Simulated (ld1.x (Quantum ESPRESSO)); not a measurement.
## Debugging a pseudopotential input (protactinium, ld1.x (Quantum ESPRESSO) 7.5)

Command:

```bash
ld1.x < Pa.in > Pa.out
```

Input:

```
&input
   title='Pa', zed=91., rel=1, dft='PBE', iswitch=3,
   config='[Rn] 5f2 6d1 7s1.75 7p0.25',
   nld=4, rlderiv=2.65, eminld=-5.0, emaxld=5.0, deld=0.02
 /
 &inputp
   pseudotype=2, tm=.true., lloc=2,
   nlcc=.false.,
   file_pseudopw='Pa.UPF', file_wfcaegen='ae.wfc', file_wfcncgen='nc.wfc', file_beta='beta', file_chi='chi'
 /
4
6S  1  0   2.00   0.00  2.20  2.20  0.0
8P  2  1   6.00   0.00  1.75  1.75  0.0
5F  4  3   2.00   0.00  1.90  1.90  0.0
6D  3  2   1.00   0.00  2.45  2.45  0.0
 &test
   configts(1)='5f2 6s2 6p6 6d1 7s1.75 7p0.25'
 /
```

This is an input that runs to its end, with one change: label 6P replaced by a shell that config does not hold. The unchanged file is no sound one. The potential misses its own reference levels by up to 0.4 eV.

How does the run end?

The program refuses the input: "ld1_setup: no all electron for this ps".

```
Program LD1 v.7.5

 %%%%%%%%%%%%%%%%%%%%%%%%%%%%%%%%%%%%%%%%%%%%%%%%%%%%%%%%%%%%%%%%%%%%%%%%%%%%%%
     Error in routine ld1_setup (2):
     no all electron for this ps
 %%%%%%%%%%%%%%%%%%%%%%%%%%%%%%%%%%%%%%%%%%%%%%%%%%%%%%%%%%%%%%%%%%%%%%%%%%%%%%

     stopping ...
```
